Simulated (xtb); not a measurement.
H₇Si₃, charge +1, singlet, from a rough starting geometry (a state made from the parent by changing its charge); GFN2-xTB (xtb 6.7.1).

Here is a job for xtb.
```
$ xtb mol.xyz --gfn 2 --chrg 1 --opt vtight --json

# file mol.xyz
10

Si     2.09420761     0.51568250    -0.21306584
Si     0.10354509    -0.73102381    -0.44468353
Si    -1.91084587     0.23044993     0.47165735
H      3.46473714     0.03430330    -0.12440508
H      2.29146557     1.91716758    -0.12749095
H      0.11353575    -0.90939361    -1.90590912
H      0.54983925    -2.03692370     0.14734581
H     -2.93208270    -0.92702454     0.56784447
H     -2.27023337     1.22545993    -0.34846442
H     -1.61340799     0.65169779     1.84376513
```

It wrote (shortened):

```
   ID    Z sym.   atoms
    1   14 Si     1-3
    2    1 H      4-10

           -------------------------------------------------
          |                Calculation Setup                |
           -------------------------------------------------

           -------------------------------------------------
          |                 G F N 2 - x T B                 |
           -------------------------------------------------

          ...................................................
          :                      SETUP                      :
          :.................................................:
          :  # basis functions                  37          :
          :  # atomic orbitals                  34          :
          :  # shells                           16          :
          :  # electrons                        18          :
          :  max. iterations                   250          :
          :  Hamiltonian                  GFN2-xTB          :
          :  restarted?                      false          :
          :  GBSA solvation                  false          :
          :  PC potential                    false          :
          :  electronic temp.          300.0000000     K    :
          :  accuracy                    1.0000000          :
          :  -> integral cutoff          0.2500000E+02      :
          :  -> integral neglect         0.1000000E-07      :
          :  -> SCF convergence          0.1000000E-05 Eh   :
          :  -> wf. convergence          0.1000000E-03 e    :
          :  Broyden damping             0.4000000          :
          :  net charge                          1          :
          :  unpaired electrons                  0          :
          ...................................................

 iter      E             dE          RMSdq      gap      omega  full diag
   1     -8.2842937 -0.828429E+01  0.116E+01    2.38       0.0  T
   2     -8.3760767 -0.917830E-01  0.926E+00    1.44       1.0  T
   3     -8.3776838 -0.160705E-02  0.321E+00    1.68       1.0  T
   4     -8.3781111 -0.427354E-03  0.148E+00    1.41       1.0  T
   5     -8.3806842 -0.257311E-02  0.287E-01    1.76       1.0  T
   6     -8.3807968 -0.112572E-03  0.208E-01    1.70       1.0  T
   7     -8.3808438 -0.470604E-04  0.905E-02    1.74       1.0  T
   8     -8.3808478 -0.398591E-05  0.430E-02    1.76       1.0  T
   9     -8.3808500 -0.215518E-05  0.253E-02    1.74       1.3  T
[...]
 * total energy  :    -8.3056188 Eh     change       -0.5861075E-05 Eh
 * total energy  :    -8.3056249 Eh     change       -0.6083215E-05 Eh
 * total energy  :    -8.3056393 Eh     change       -0.1440778E-04 Eh
 * total energy  :    -8.3056413 Eh     change       -0.2026672E-05 Eh
 * total energy  :    -8.3056473 Eh     change       -0.5972120E-05 Eh
 * total energy  :    -8.3056510 Eh     change       -0.3701792E-05 Eh
 * total energy  :    -8.3056522 Eh     change       -0.1234452E-05 Eh
 * total energy  :    -8.3056538 Eh     change       -0.1519777E-05 Eh
 * total energy  :    -8.3056543 Eh     change       -0.5020529E-06 Eh
 * total energy  :    -8.3056547 Eh     change       -0.4536807E-06 Eh
 * total energy  :    -8.3056549 Eh     change       -0.1633273E-06 Eh
 * total energy  :    -8.3056549 Eh     change       -0.6597291E-07 Eh
   *** GEOMETRY OPTIMIZATION CONVERGED AFTER 43 ITERATIONS ***
         :: total energy              -8.305654947698 Eh    ::
[...]
     4   1 H        0.916     0.045     2.387     2.417
     5   1 H        0.917     0.008     2.932     2.678
     6   1 H        0.914    -0.054     4.202     3.206
     7   1 H        0.914    -0.046     4.000     3.128
     8   1 H        0.920    -0.049     4.071     3.155
     9   1 H        0.919    -0.066     4.503     3.319
    10   1 H        0.918    -0.071     4.656     3.375

 Mol. C6AA /au·bohr⁶  :       2170.668150
 Mol. C8AA /au·bohr⁸  :     107207.121046
 Mol. α(0) /au        :         88.794617

Wiberg/Mayer (AO) data.
largest (>0.10) Wiberg bond orders for each atom

 ---------------------------------------------------------------------------
     #   Z sym  total        # sym  WBO       # sym  WBO       # sym  WBO
 ---------------------------------------------------------------------------
     1  14 Si   2.988 --     5 H    0.925     2 Si   0.919     4 H    0.915
     2  14 Si   3.603 --     1 Si   0.919     6 H    0.870     7 H    0.864
                             3 Si   0.758
     3  14 Si   3.601 --     9 H    0.892    10 H    0.892     8 H    0.891
                             2 Si   0.758
     4   1 H    0.993 --     1 Si   0.915
     5   1 H    1.000 --     1 Si   0.925
     6   1 H    0.997 --     2 Si   0.870
     7   1 H    0.998 --     2 Si   0.864
     8   1 H    0.997 --     3 Si   0.891
     9   1 H    0.996 --     3 Si   0.892
    10   1 H    0.995 --     3 Si   0.892
 ---------------------------------------------------------------------------

Topologies differ in total number of bonds
Writing topology from bond orders to xtbtopo.mol

molecular dipole:
                 x           y           z       tot (Debye)
 q only:        1.432       0.171      -0.199
   full:        1.103       0.200      -0.128       2.869
molecular quadrupole (traceless):
                xx          xy          yy          xz          yz          zz
 q only:       11.730       2.629      -5.306      -2.532      -0.333      -6.424
  q+dip:       13.602       3.252      -5.890      -2.561      -0.892      -7.712
   full:       11.298       2.331      -6.589      -2.750       0.108      -4.710

optimized geometry written to: xtbopt.xyz

           -------------------------------------------------
          | TOTAL ENERGY               -8.305654947698 Eh   |
          | GRADIENT NORM               0.000085132126 Eh/α |
          | HOMO-LUMO GAP               1.864384326325 eV   |
           -------------------------------------------------
```
